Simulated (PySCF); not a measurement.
# Why did this PySCF run fail?

```python
from pyscf import gto, scf, mp

mol = gto.M(
    atom='Pa 0 0 0; Si 0 0 2.75',
    basis='cc-pvtz-f13',
    charge=1,
    spin=0,
    symmetry=True,
    verbose=4,
)
mf = scf.RHF(mol)
mf = mf.newton()
mf.kernel()
mp.MP2(mf).kernel()
mf.dip_moment()
print('orbital energies (hartree):', mf.mo_energy[..., max(0, mol.nelec[1]-3):mol.nelec[0]+3].round(4))
```

```bash
$ python input.py
```

The log, shortened:

```
Traceback (most recent call last):
  File "pyscf/gto/basis/__init__.py", line 695, in load
    bse_obj = bse.basis_set_exchange.api.get_basis(
              ^^^^^^^^^^^^^^^^^^^^^^^^^^^^^^^^^^^^^
  File "basis_set_exchange/api.py", line 213, in get_basis
    bs_data = _get_basis_metadata(name, data_dir)
              ^^^^^^^^^^^^^^^^^^^^^^^^^^^^^^^^^^^
  File "basis_set_exchange/api.py", line 84, in _get_basis_metadata
    raise KeyError("Basis set {} does not exist".format(name))
KeyError: 'Basis set cc-pvtz-f13 does not exist'

During handling of the above exception, another exception occurred:

Traceback (most recent call last):
  File "input.py", line 3, in <module>
    mol = gto.M(
          ^^^^^^
  File "pyscf/gto/mole.py", line 119, in M
    mol.build(*args, **kwargs)
  File "pyscf/gto/mole.py", line 2563, in build
    self._basis = self.format_basis(_basis)
                  ^^^^^^^^^^^^^^^^^^^^^^^^^
  File "pyscf/gto/mole.py", line 458, in format_basis
    _basis = basis_converter(symb, atom_basis)
             ^^^^^^^^^^^^^^^^^^^^^^^^^^^^^^^^^
  File "pyscf/gto/mole.py", line 493, in converter
    _basis = load(raw_basis, _std_symbol_without_ghost(symb))
             ^^^^^^^^^^^^^^^^^^^^^^^^^^^^^^^^^^^^^^^^^^^^^^^^
  File "pyscf/gto/mole.py", line 486, in load
    _basis = basis.load(basis_name, symb)
             ^^^^^^^^^^^^^^^^^^^^^^^^^^^^
  File "pyscf/gto/basis/__init__.py", line 698, in load
    raise BasisNotFoundError(filename_or_basisname)
pyscf.lib.exceptions.BasisNotFoundError: cc-pvtz-f13
```

Task: Which setting is at fault, why, and what does a mended input give?

Result: The basis set (cc-pvtz-f13): PySCF finds no basis of that name for these elements; a set that covers every element, with its core potential where it needs one, cures it. With this edit
```diff
-     basis='cc-pvtz-f13',
+     basis='crenbl',
+     ecp={'Pa': 'crenbl', 'Si': 'crenbl'},
```
the run finishes: E(SCF) = -45.574992 Eh, 5 cycles, E(MP2) − E(SCF) = -0.41441 Eh.

Stability towards an unrestricted solution was not tested. The bond length is a typed value, not an optimised one. The dipole of an ion depends on the origin.
